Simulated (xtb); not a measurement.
xtb input (GFN2-xTB):

```bash
xtb mol.xyz --gfn 2 --ohess tight --chrg -1 --uhf 1
```
mol.xyz:
```
3

B     -0.57725980    -0.78825758    -0.55987283
O      0.04904203     0.07411070     0.07840758
H      0.58249655     0.66754749     0.49412095
```

Output (the doublet anion starts as nearly linear B–O–H and rearranges during the optimisation: H leaves O and ends on the boron side of a bent structure, too far from B to be listed as a bond, with a charge of −0.65 e. The final energies, gap, frequencies and thermochemistry belong to this rearranged GFN2-xTB structure, not to B–O–H; the run does not test whether the extra electron is bound):

```
           -------------------------------------------------
          |                Calculation Setup                |
           -------------------------------------------------

           -------------------------------------------------
          |                 G F N 2 - x T B                 |
           -------------------------------------------------

        Reference                      10.1021/acs.jctc.8b01176
      * Hamiltonian:
        H0-scaling (s, p, d)           1.850000    2.230000    2.230000
        zeta-weighting                 0.500000
      * Dispersion:
        s8                             2.700000
        a1                             0.520000
        a2                             5.000000
        s9                             5.000000
      * Repulsion:
        kExp                           1.500000    1.000000
        rExp                           1.000000
      * Coulomb:
        alpha                          2.000000
        third order                    shell-resolved
        anisotropic                    true
        a3                             3.000000
        a5                             4.000000
        cn-shift                       1.200000
        cn-exp                         4.000000
        max-rad                        5.000000

          ...................................................
          :                      SETUP                      :
          :.................................................:
          :  # basis functions                   9          :
          :  # atomic orbitals                   9          :
          :  # shells                            5          :
          :  # electrons                        11          :
          :  max. iterations                   250          :
          :  Hamiltonian                  GFN2-xTB          :
          :  restarted?                      false          :
          :  GBSA solvation                  false          :
          :  PC potential                    false          :
          :  electronic temp.          300.0000000     K    :
          :  accuracy                    1.0000000          :
          :  -> integral cutoff          0.2500000E+02      :
          :  -> integral neglect         0.1000000E-07      :
          :  -> SCF convergence          0.1000000E-05 Eh   :
          :  -> wf. convergence          0.1000000E-03 e    :
          :  Broyden damping             0.4000000          :
          :  net charge                         -1          :
          :  unpaired electrons                  1          :
          ...................................................

 iter      E             dE          RMSdq      gap      omega  full diag
   1     -5.7009817 -0.570098E+01  0.108E+01    0.03       0.0  T
   2     -5.7063485 -0.536688E-02  0.700E+00    0.05       1.0  T
   3     -5.7083304 -0.198182E-02  0.172E+00    0.08       1.0  T
   4     -5.7086431 -0.312793E-03  0.130E+00    0.10       1.0  T
   5     -5.7086228  0.203663E-04  0.373E-01    0.13       1.0  T
   6     -5.7086920 -0.692375E-04  0.174E-01    0.13       1.0  T
[...]
 q only:       -0.141      -0.675      -0.623
   full:       -0.243      -0.519      -0.457       1.863
molecular quadrupole (traceless):
                xx          xy          yy          xz          yz          zz
 q only:       -5.444      -5.255       1.682      -2.506      -1.335       3.762
  q+dip:       -5.093      -4.707       1.604      -2.136      -1.366       3.488
   full:       -6.229      -5.004       2.126      -1.920      -1.716       4.103

           -------------------------------------------------
          |                Geometry Summary                 |
           -------------------------------------------------

      molecular mass/u    :       27.8183737
Molecule has the following symmetry elements: (sigma)
It seems to be the Cs point group
   center of mass at/Å    :       -0.6360643      -0.3907617      -0.1859124
  moments of inertia/u·Å² :        0.1748924E+01   0.1360177E+02   0.1535069E+02
rotational constants/cm⁻¹ :        0.9638857E+01   0.1239371E+01   0.1098168E+01

 * 1 selected distances

     #   Z          #   Z                                           value/Å
     1   5 B        2   8 O                                       1.2262550 (max)

 * 1 distinct bonds (by element types)

   Z      Z             #   av. dist./Å        max./Å        min./Å
   5 B    8 O           1     1.2262550     1.2262550     1.2262550

           -------------------------------------------------
          |               Frequency Printout                |
           -------------------------------------------------
 projected vibrational frequencies (cm⁻¹)
eigval :       -0.00    -0.00    -0.00    -0.00     0.00     0.00
eigval :      389.26   756.26  1786.84
 reduced masses (amu)
   1:  7.23   2:  9.78   3: 10.00   4: 14.39   5: 15.02   6:  7.34   7:  3.18   8:  3.83
   9: 12.70
 IR intensities (km·mol⁻¹)
   1:128.47   2:138.47   3: 33.43   4: 19.45   5:  4.99   6:156.93   7:846.16   8:******
   9:297.27
 Raman intensities (Ä⁴*amu⁻¹)
   1:  0.00   2:  0.00   3:  0.00   4:  0.00   5:  0.00   6:  0.00   7:  0.00   8:  0.00
   9:  0.00
 output can be read by thermo (or use thermo option).
 writing <g98.out> molden fake output.
 recommended (thermochemical) frequency scaling factor: 1.0
           -------------------------------------------------
          |             Thermodynamic Functions             |
           -------------------------------------------------

cs  symmetry found (for desy threshold:  0.10E+00) used in thermo

          ...................................................
          :                      SETUP                      :
          :.................................................:
          :  # frequencies                           3      :
          :  # imaginary freq.                       0      :
          :  linear?                             false      :
          :  only rotor calc.                    false      :
          :  symmetry                               cs      :
          :  rotational number                       1      :
          :  scaling factor                  1.0000000      :
          :  rotor cutoff                   50.0000000 cm⁻¹ :
          :  imag. cutoff                  -20.0000000 cm⁻¹ :
          :.................................................:

    mode    ω/cm⁻¹     T·S(HO)/kcal·mol⁻¹    T·S(FR)/kcal·mol⁻¹   T·S(vib)
   ------------------------------------------------------------------------
   ------------------------------------------------------------------------

   temp. (K)  partition function   enthalpy   heat capacity  entropy
                                   cal/mol     cal/K/mol   cal/K/mol   J/K/mol
 298.15  VIB   1.21                  259.432      2.245      1.253
         ROT  0.146E+04              888.752      2.981     17.460
         INT  0.177E+04             1148.184      5.226     18.713
         TR   0.142E+27             1481.254      4.968     35.888
         TOT                        2629.4381    10.1942    54.6006   228.4490

       T/K    H(0)-H(T)+PV         H(T)/Eh          T*S/Eh         G(T)/Eh
   ------------------------------------------------------------------------
    298.15    0.419028E-02    0.108707E-01    0.259425E-01   -0.150718E-01
   ------------------------------------------------------------------------

         :::::::::::::::::::::::::::::::::::::::::::::::::::::
         ::                  THERMODYNAMIC                  ::
         :::::::::::::::::::::::::::::::::::::::::::::::::::::
         :: total free energy          -5.933482426752 Eh   ::
         ::.................................................::
         :: total energy               -5.918410591879 Eh   ::
         :: zero point energy           0.006680409939 Eh   ::
         :: G(RRHO) w/o ZPVE           -0.021752244812 Eh   ::
Note: The following floating-point exceptions are signalling: IEEE_UNDERFLOW_FLAG IEEE_DENORMAL
normal termination of xtb
         :: G(RRHO) contrib.           -0.015071834873 Eh   ::
         :::::::::::::::::::::::::::::::::::::::::::::::::::::

optimized geometry written to: xtbopt.xyz

           -------------------------------------------------
          | TOTAL ENERGY               -5.918410591879 Eh   |
          | TOTAL ENTHALPY             -5.907539905574 Eh   |
          | TOTAL FREE ENERGY          -5.933482426752 Eh   |
          | GRADIENT NORM               0.000448999791 Eh/α |
          | HOMO-LUMO GAP               3.494023098441 eV   |
           -------------------------------------------------

------------------------------------------------------------------------
------------------------------------------------------------------------
 total:
 SCF:
 ANC optimizer:
 analytical hessian:
```
